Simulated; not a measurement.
All-electron atom: Am56+ in [Kr] 4d3.

Method: non-relativistic Kohn-Sham, PBE, spin-polarised, spherical densities, point nucleus; open shells are filled with parallel spins first (spin-orbit coupling, left out, can overturn this in heavy ions); relativity is left out, which matters for an element this heavy; computed with a radial shooting solver on a logarithmic mesh with Libxc functionals.

Energy parts (eV):
| part | energy |
|---|---|
| total | -688075.29 |
| kinetic | 688013.78 |
| electron-nucleus | -1498014.90 |
| Hartree | 130971.82 |
| exchange-correlation | -9045.99 |

Orbitals (lengths in bohr, moments of r in powers of bohr; <r^-3> diverges for s and p1/2):
orbital,occ.,eigenvalue (eV),<r^2>,<r^-3>
1s up,1,-110441.4,0.0003383,-
1s down,1,-110441.3,0.0003383,-
2s up,1,-21794.57,0.005170,-
2s down,1,-21788.99,0.005170,-
2p up,3,-21210.92,0.003793,31140
2p down,3,-21206.61,0.003792,31150
3s up,1,-7687.813,0.03003,-
3s down,1,-7684.554,0.02999,-
3p up,3,-7412.129,0.02726,7362
3p down,3,-7409.052,0.02723,7367
3d up,5,-6907.675,0.02045,1341
3d down,5,-6903.445,0.02044,1341
4s up,1,-3740.470,0.1116,-
4s down,1,-3728.939,0.1118,-
4p up,3,-3613.374,0.1087,2495
4p down,3,-3601.649,0.1090,2486
4d up,3,-3388.077,0.1003,440.7
4d down,0,-3375.938,0.1005,440.2

The highest occupied level is 4d up at -3388.1 eV. Virial ratio -V/T = 2.00009. For comparison, the ionisation energy in NIST's Atomic Spectra Database is 3479 eV (theoretical). In exact Kohn-Sham theory the highest level is minus the ionisation energy; the functional's error, spin-orbit coupling or QED terms that a run lacks, the filling of open shells and the uncertainty of a tabulated value can all part the two. Spin moment in Bohr magnetons: 3. Summed over all electrons, <r^2> = 1.639 bohr^2, which gives a Langevin (diamagnetic) susceptibility term of -1.3 x 10^-6 cm^3/mol. The spin density at the nucleus is -5.880 e/bohr^3 (1s -1.168, 2s -5.361, 3s -8.824, 4s 9.474). The density falls to 0.001 e/bohr^3 at r = 0.83 bohr.

The calculation behind this took 0.13 s of wall time on one thread (processor not recorded).
